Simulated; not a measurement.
Isolated molecules relaxed with PBE0-D4/def2-TZVP; ΔE leaves out vibrations. CBS: MP2 limit from def2 TZ/QZ plus the TZ coupled-cluster correction, frozen cores. This one scheme is used for every species. DFT in def2-TZVPP. B3LYP here is the variant with VWN-RPA as its local correlation; programs differ in this. For Ge outer-core shells are correlated without core-valence functions, which leaves a few kJ/mol of doubt a bond. Scalar relativity is left out up to krypton.

Consider the formal exchange of groups at a C–C bond: `C#CC[SiH3]` + `[CH3][GeH2][CH3]` → `C#[C][GeH]([CH3])[CH3]` + `C[SiH3]`.

Problem. Is it downhill or uphill in electronic energy at CCSD(T)/CBS, and by how much? (An estimate is asked.)

Solution. The program gave: Downhill: ΔE = -12.3 kcal/mol.

Problem. What do these levels give: r2SCAN-D4, PBE0-D4, B3LYP-D4, B2PLYP, r2SCAN, PBE0, B3LYP, CCSD/def2-TZVPP, HF/def2-QZVPP, MP2/def2-QZVPP, SCS-MP2/def2-QZVPP, HF/CBS(def2)? (Estimate.)

Solution. The program gave: r2SCAN-D4 -10.9, PBE0-D4 -9.9, B3LYP-D4 -10.5, B2PLYP -11.8, r2SCAN -10.8, PBE0 -9.7, B3LYP -10.4, CCSD/def2-TZVPP -13.0, HF/def2-QZVPP -11.7, MP2/def2-QZVPP -12.9, SCS-MP2/def2-QZVPP -12.9, HF/CBS(def2) -11.7 kcal/mol.

Largest T1 diagnostic among the species: 0.012.

In def2-TZVPP, CCSD(T) changes the Hartree–Fock value by −1.3 kcal/mol (the triples alone add −0.2 kcal/mol) and MP2 changes it by −1.6 kcal/mol.

Wall times of runs on species here (8 to 13 atoms): PBE0-D4/def2-TZVPP single point (4 runs), 0.7 to 9 s each on 2 to 4 threads, plus one NVIDIA H100 GPU for one of the runs; PBE0-D4/def2-TZVP vibrational analysis (3 runs), 18 s to 4.2 min each on 2 to 4 threads. They ran on various AMD EPYC and Arm Neoverse processors (where recorded). Some hosts and some GPUs were shared, and the program was a development build.
